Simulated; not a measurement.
Reactions of `O[BH][GeH3]`.

Isolated molecules relaxed with PBE0-D4/def2-TZVP; ΔE leaves out vibrations. CCSD(T)/CBS is the MP2 limit (def2-TZVPP, def2-QZVPP) plus CCSD(T) − MP2 in def2-TZVPP, frozen cores. This one scheme is used for every species, atoms too. Functionals use def2-TZVPP. B3LYP here is the variant with VWN-RPA as its local correlation; programs differ in this. No spin–orbit coupling; open shells (•) take unrestricted orbitals. Spin–orbit coupling would lower the free atoms: a little for B, O; clearly for Ge. Elements past krypton have def2 core potentials. For Ge, Sn outer-core shells are correlated without core-valence functions, so the limit isn't a true one: a few kJ/mol of doubt a bond, and 10 to 20 or more in all where bonds break to atoms. Scalar relativity is left out up to krypton. One conformer a species, not always the lowest.

```json
{"reaction": "`O[BH][GeH3]` + `NB(O)F` → `OB(F)[NH][GeH3]` + `BO`", "B2PLYP (kcal/mol)": "-6.4", "HF/CBS(def2) (kcal/mol)": "-9.7", "PBE-D4 (kcal/mol)": "-2.7", "B3LYP-D4 (kcal/mol)": "-5.8"}
{"reaction": "`O[BH][GeH3]` + `CC(=N)S` → `CC(=N)SBO` + GeH₄", "B2PLYP (kcal/mol)": "-19.4", "HF/CBS(def2) (kcal/mol)": "-19.2", "PBE-D4 (kcal/mol)": "-19.4", "B3LYP-D4 (kcal/mol)": "-19.5"}
{"reaction": "`O[BH][GeH3]` + ethane → `CC[BH][GeH3]` + H₂O", "B2PLYP (kcal/mol)": "35.6", "HF/CBS(def2) (kcal/mol)": "36.6", "PBE-D4 (kcal/mol)": "33.1", "B3LYP-D4 (kcal/mol)": "34.4"}
{"reaction": "`O[BH][GeH3]` + CH₄ → `C[BH][GeH3]` + H₂O", "B2PLYP (kcal/mol)": "35.1", "HF/CBS(def2) (kcal/mol)": "34.9", "PBE-D4 (kcal/mol)": "33.4", "B3LYP-D4 (kcal/mol)": "34.6"}
{"reaction": "`O[BH][GeH3]` + `[SiH3]N[SiH3]` → `OBN([SiH3])[SiH3]` + GeH₄", "B2PLYP (kcal/mol)": "-30.0", "HF/CBS(def2) (kcal/mol)": "-31.5", "PBE-D4 (kcal/mol)": "-28.6", "B3LYP-D4 (kcal/mol)": "-30.5"}
{"reaction": "`O[BH][GeH3]` + NH₃ → `N[BH][GeH3]` + H₂O", "B2PLYP (kcal/mol)": "-1.6", "HF/CBS(def2) (kcal/mol)": "0.0", "PBE-D4 (kcal/mol)": "-2.6", "B3LYP-D4 (kcal/mol)": "-2.0"}
{"reaction": "`O[BH][GeH3]` + CH₃SH → `CS[BH][GeH3]` + H₂O", "B2PLYP (kcal/mol)": "7.0", "HF/CBS(def2) (kcal/mol)": "11.9", "PBE-D4 (kcal/mol)": "3.8", "B3LYP-D4 (kcal/mol)": "6.6"}
{"reaction": "`O[BH][GeH3]` + `[OH][SnH3]` → `OB[O][SnH3]` + GeH₄", "B2PLYP (kcal/mol)": "-40.8", "HF/CBS(def2) (kcal/mol)": "-44.7", "PBE-D4 (kcal/mol)": "-37.5", "B3LYP-D4 (kcal/mol)": "-40.7"}
{"reaction": "`O[BH][GeH3]` → B• + Ge• + 5 H• + O•", "B2PLYP (kcal/mol)": "609.7", "HF/CBS(def2) (kcal/mol)": "457.0", "PBE-D4 (kcal/mol)": "618.7", "B3LYP-D4 (kcal/mol)": "614.8"}
{"reaction": "`O[BH][GeH3]` + CH₃NH₂ → `CN[BH][GeH3]` + H₂O", "B2PLYP (kcal/mol)": "-3.8", "HF/CBS(def2) (kcal/mol)": "-0.1", "PBE-D4 (kcal/mol)": "-5.6", "B3LYP-D4 (kcal/mol)": "-4.7"}
```

Q: Give the CCSD(T)/CBS values in the same order. (An estimate is asked.)

A: Computed: -5.9, -18.8, 32.1, 32.6, -29.9, -2.7, 4.5, -39.7, 617.1, -5.9 kcal/mol.

Largest T1 diagnostic: 0.014, for `OB[O][SnH3]`.

Wall-clock times of runs on species here (3 to 13 atoms): PBE-D4/def2-TZVPP single point (22 runs), 0.25 to 3.8 s each on 2 to 4 threads; PBE0-D4/def2-TZVPP single point (22 runs), 0.2 to 4.3 s each on 2 to 4 threads; PBE0-D4/def2-TZVP relaxation (22 runs), 0.8 s to 2.6 min each on 2 to 4 threads; CCSD(T)/def2-QZVPP single point (9 runs), 1.4 s to 4.8 min each on 2 to 4 threads, plus one NVIDIA H100 GPU for one of the runs; MP2/def2-QZVPP single point (13 runs), 4.9 to 38 s each on 2 to 4 threads; CCSD(T)/def2-TZVPP single point (22 runs), 0.3 s to 5.2 min each on 2 to 4 threads, plus one NVIDIA H100 GPU for one of the runs. They ran on various AMD EPYC, Arm Neoverse and Intel Xeon processors (where recorded). Some hosts and some GPUs were shared, and the program was a development build.
